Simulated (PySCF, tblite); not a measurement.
Isomers of C6H12F2Si, one GFN2-xTB conformer each. Single-point energies are computed at PBE0/pcSseg-1 (PySCF, gas phase, no added dispersion term), electronic only.

```csv
SMILES,GFN2-xTB relative energy (kcal/mol)
C[C@@]1(F)CCC[Si@H](F)C1,0.0
F[C@@H]1CCC[C@@](F)([SiH3])C1,35.4
CC(C)[C@H]([SiH3])/C(F)=C/F,65.2
CCC[Si@@H](F)C/C=C/F,31.8
C[C@@H](F)/C=C\[C@H](F)C[SiH3],65.5
C[C@@]1(F)C[C@@H](F)CC[SiH2]1,42.7
CC/C(=C/[SiH2]CF)CF,72.8
```

Conformers: `[CH3:1][C@@:2]1([F:3])[CH2:4][CH2:5][CH2:6][Si@H:7]([F:8])[CH2:9]1` with C1–C2–C4–C5 60°, C2–C4–C5–C6 68°, C4–C5–C6–Si7 -53°, C5–C6–Si7–F8 156°; `[F:1][C@@H:2]1[CH2:3][CH2:4][CH2:5][C@@:6]([F:7])([SiH3:8])[CH2:9]1` with F1–C2–C3–C4 -178°, C2–C3–C4–C5 57°, C3–C4–C5–C6 -58°, C4–C5–C6–F7 171°; `[CH3:1][CH:2]([CH3:3])[C@H:4]([SiH3:5])/[C:6]([F:7])=[CH:8]/[F:9]` with C1–C2–C4–Si5 -60°, C2–C4–C6–F7 59°; `[CH3:1][CH2:2][CH2:3][Si@@H:4]([F:5])[CH2:6]/[CH:7]=[CH:8]/[F:9]` with C1–C2–C3–Si4 66°, C2–C3–Si4–F5 49°, C3–Si4–C6–C7 63°, Si4–C6–C7–C8 -110°; `[CH3:1][C@@H:2]([F:3])/[CH:4]=[CH:5]\[C@H:6]([F:7])[CH2:8][SiH3:9]` with C1–C2–C4–C5 179°, C4–C5–C6–F7 -144°, C5–C6–C8–Si9 175°; `[CH3:1][C@@:2]1([F:3])[CH2:4][C@@H:5]([F:6])[CH2:7][CH2:8][SiH2:9]1` with C1–C2–C4–C5 -176°, C2–C4–C5–F6 172°, C4–C5–C7–C8 70°, C5–C7–C8–Si9 -58°; `[CH3:1][CH2:2]/[C:3](=[CH:4]/[SiH2:5][CH2:6][F:7])[CH2:8][F:9]` with C1–C2–C3–C4 -92°, C3–C4–Si5–C6 175°, C4–Si5–C6–F7 56°, C2–C3–C8–F9 -167°.

Problem. What does PBE0/pcSseg-1 give for the same structures?

Solution. 
```csv
SMILES,PBE0/pcSseg-1 E (Eh),PBE0/pcSseg-1 (kcal/mol),GFN2-xTB (kcal/mol),point group
C[C@@]1(F)CCC[Si@H](F)C1,-724.47648,0.0,0.0,C1
CCC[Si@@H](F)C/C=C/F,-724.43141,28.3,31.8,C1
C[C@@]1(F)C[C@@H](F)CC[SiH2]1,-724.39747,49.6,42.7,C1
F[C@@H]1CCC[C@@](F)([SiH3])C1,-724.38452,57.7,35.4,C1
C[C@@H](F)/C=C\[C@H](F)C[SiH3],-724.35343,77.2,65.5,C1
CC/C(=C/[SiH2]CF)CF,-724.34913,79.9,72.8,C1
CC(C)[C@H]([SiH3])/C(F)=C/F,-724.34452,82.8,65.2,C1
```

Both levels put the same isomer lowest; measured from each level's own lowest isomer, the values differ by up to 22.3 kcal/mol (F[C@@H]1CCC[C@@](F)([SiH3])C1: 35.4 against 57.7). As drawn, the lowest has an Si–F bond, which the highest lacks; the highest has a C=C bond outside aromatic rings, which the lowest lacks.

Problem. Which frontier levels, dipoles and rotational constants go with these structures?

Solution. 
```json
{"SMILES": "C[C@@]1(F)CCC[Si@H](F)C1", "HOMO (eV, PBE0/pcSseg-1)": "-8.36", "LUMO (eV)": "0.43", "dipole (D)": "2.31", "A, B, C (MHz)": "2068, 1006, 829.5"}
{"SMILES": "CCC[Si@@H](F)C/C=C/F", "HOMO (eV, PBE0/pcSseg-1)": "-7.10", "LUMO (eV)": "0.10", "dipole (D)": "0.76", "A, B, C (MHz)": "1917, 618.2, 506.7"}
{"SMILES": "C[C@@]1(F)C[C@@H](F)CC[SiH2]1", "HOMO (eV, PBE0/pcSseg-1)": "-7.93", "LUMO (eV)": "0.76", "dipole (D)": "2.13", "A, B, C (MHz)": "1781, 1176, 859.0"}
{"SMILES": "F[C@@H]1CCC[C@@](F)([SiH3])C1", "HOMO (eV, PBE0/pcSseg-1)": "-8.27", "LUMO (eV)": "0.47", "dipole (D)": "2.22", "A, B, C (MHz)": "1869, 977.4, 896.6"}
{"SMILES": "C[C@@H](F)/C=C\\[C@H](F)C[SiH3]", "HOMO (eV, PBE0/pcSseg-1)": "-7.82", "LUMO (eV)": "-0.48", "dipole (D)": "2.29", "A, B, C (MHz)": "2377, 653.4, 551.7"}
{"SMILES": "CC/C(=C/[SiH2]CF)CF", "HOMO (eV, PBE0/pcSseg-1)": "-7.45", "LUMO (eV)": "-0.39", "dipole (D)": "2.95", "A, B, C (MHz)": "1810, 725.1, 557.1"}
{"SMILES": "CC(C)[C@H]([SiH3])/C(F)=C/F", "HOMO (eV, PBE0/pcSseg-1)": "-6.98", "LUMO (eV)": "0.34", "dipole (D)": "2.80", "A, B, C (MHz)": "1710, 925.6, 702.2"}
```

Problem. What happens when harmonic zero-point energies from GFN2-xTB frequencies are added?

Solution. 
| SMILES | ZPE (kcal/mol) | electronic (kcal/mol) | with ZPE (kcal/mol) |
| --- | --- | --- | --- |
| C[C@@]1(F)CCC[Si@H](F)C1 | 106.4 | 0.0 | 0.0 |
| CCC[Si@@H](F)C/C=C/F | 104.1 | 28.3 | 26.0 |
| C[C@@]1(F)C[C@@H](F)CC[SiH2]1 | 104.3 | 49.6 | 47.5 |
| F[C@@H]1CCC[C@@](F)([SiH3])C1 | 103.4 | 57.7 | 54.7 |
| C[C@@H](F)/C=C\[C@H](F)C[SiH3] | 100.6 | 77.2 | 71.4 |
| CC/C(=C/[SiH2]CF)CF | 102.1 | 79.9 | 75.6 |
| CC(C)[C@H]([SiH3])/C(F)=C/F | 101.1 | 82.8 | 77.5 |

The zero-point energies span 5.8 kcal/mol. The order is unchanged.

Wall time of the runs with 21 atoms in the input: PBE0/pcSseg-1 NMR shielding in PySCF (7 runs), 44 s to 1.7 min each. They ran on one thread of various Arm Neoverse processors. The times give a sense of scale. The hosts were shared with other jobs, which can slow a run.
